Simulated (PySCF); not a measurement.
Ionisation energy of Lr(67+) by level of theory

Lr(67+) [Kr] → Lr(68+) [Ar] 3d10 4s2 4p5 [4p1/2^2 4p3/2^3, M_J = 3/2], as a difference of total energies. All numbers are calculated (PySCF 2.14, the two-component X2C-1e Hamiltonian, in an even-tempered Gaussian basis (15 s from 13 bohr⁻², ratio 2.8; 14 p from 17 bohr⁻², ratio 2.8; 9 d from 30 bohr⁻², ratio 2.8; 4 f from 74 bohr⁻², ratio 3)). Correlated levels: [Ne] frozen; the 74 highest virtual spinors dropped. "Screened" scales the spin-orbit matrix elements by Boettger's factors to mimic the two-electron term; Breit and QED terms are absent.

```json
{"method": "GHF (screened spin-orbit)", "ionisation energy (eV)": "4976.2"}
{"method": "GMP2 (screened spin-orbit)", "ionisation energy (eV)": "4977.7"}
```

Breit and QED terms and the two-electron picture change are absent.

For comparison: 4990 ± 40 eV (theoretical estimate listed by NIST; NIST Atomic Spectra Database, ionization energies).
